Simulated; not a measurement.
Mt4+, 105 electrons, occupied as [Rn] 5f14 6d5 (the NIST ground configuration). Method: non-relativistic Kohn-Sham, exchange-only PBE, spin-polarised, spherical densities, point nucleus; open shells are filled with parallel spins first (spin-orbit coupling, left out, can overturn this in heavy ions); relativity is left out, which matters for an element this heavy; computed with a radial shooting solver on a logarithmic mesh with Libxc functionals.

Normalised radial functions P(r) = r R(r), r in bohr:

r	5f down
0.0004598	0.0000
0.0006182	0.0000
0.0008312	0.0000
0.001127	0.0000
0.001515	0.0000
0.002036	0.0000
0.002738	0.0000
0.00371	0.0000
0.004988	0.0000
0.006707	0.0001
0.009017	0.0003
0.01222	0.0008
0.01643	0.0024
0.02209	0.0067
0.0297	0.0181
0.04025	0.0468
0.05412	0.1091
0.07276	0.2289
0.09782	0.4185
0.1326	0.6414
0.1782	0.7411
0.2396	0.5222
0.3222	-0.0893
0.4332	-0.8437
0.5871	-1.2873
0.7893	-1.1718
1.061	-0.7389
1.427	-0.3283
1.934	-0.0955
2.6	-0.0181
3.495	-0.0018
4.699	-0.0001

5f down: eigenvalue -108.93 eV, 1 radial node at r = 0.311 bohr, <r> = 0.736 bohr, 90 % of the charge inside 1.11 bohr.

The run behind this took 0.49 s of wall time on one thread (processor not recorded).
